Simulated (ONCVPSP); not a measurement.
**Scattering properties, ONCV potential for iron (Fe)**

- Element: iron (Fe)
- Generator: ONCVPSP 4.0.1
- Type: optimised norm-conserving Vanderbilt (ONCV)
- Functional: PBE
- Relativity: scalar-relativistic
- Frozen core: [Ne]
- Valence charge: 16
- Reference configuration: 3s2 3p6 3d6 4s2
- Partial waves: 3s+4s: rc 1.20 bohr, ncon 4, nbas 7, qcut 12.1 1/bohr, 2 projectors; 3p: rc 0.85 bohr, ncon 5, nbas 8, qcut 9.8 1/bohr, 2 projectors, debl 0.3 Ha; 3d: rc 1.15 bohr, ncon 3, nbas 7, qcut 14.3 1/bohr, 2 projectors, debl 2.8 Ha
- Local potential: polynomial inside 0.80 bohr (lpopt 1, dvloc0 -1.5 Ha)
- Core correction: none

In the p channel the program set the typed energies aside and used -2.207, 0.250 Ha.

The phase is arctan(r·R′/R) of the radial function R(r), unwrapped; energies in Ha, scanned from -5 to 5 Ha. A pole is an energy at which the radial function vanishes at the test radius. The pseudo phase is shifted by a multiple of π to meet the all-electron one at the reference energy, and phase errors are pseudo minus all-electron; the curves can meet again beyond the range given. Levels narrower than the energy grid can be missing from the lists of poles.

```
channel  radius (bohr)  reference energy (Ha)  poles, all-electron  poles, pseudo  unbroken range about the reference energy with phases within 0.05 rad  phase error 1 Ha above the reference energy (rad)
      s           1.22                  -0.19                -2.28          -2.28                                                        the whole range                                             -0.000
      p           0.86                  -2.21                 4.05           4.05                                                        the whole range                                             +0.000
      d           1.17                  -0.28                 1.39           1.39                                                        the whole range                                             +0.000
```

Phases in the s channel:

```
E (Ha)  all-electron  pseudo
 -4.96         0.362   0.362
 -4.48        -0.315  -0.315
 -4.00        -0.929  -0.929
 -3.52        -1.251  -1.251
 -3.04        -1.421  -1.421
 -2.56        -1.525  -1.525
 -2.08        -1.599  -1.599
 -1.60        -1.657  -1.657
 -1.12        -1.708  -1.708
 -0.64        -1.755  -1.755
 -0.16        -1.803  -1.803
  0.32        -1.854  -1.854
  0.80        -1.914  -1.914
  1.28        -1.987  -1.987
  1.76        -2.081  -2.081
  2.24        -2.211  -2.211
  2.72        -2.399  -2.400
  3.20        -2.678  -2.680
  3.68        -3.061  -3.064
  4.16        -3.474  -3.478
  4.64        -3.808  -3.812
```

The ONCVPSP run behind this took 3.4 s of wall time on one thread (processor not recorded).
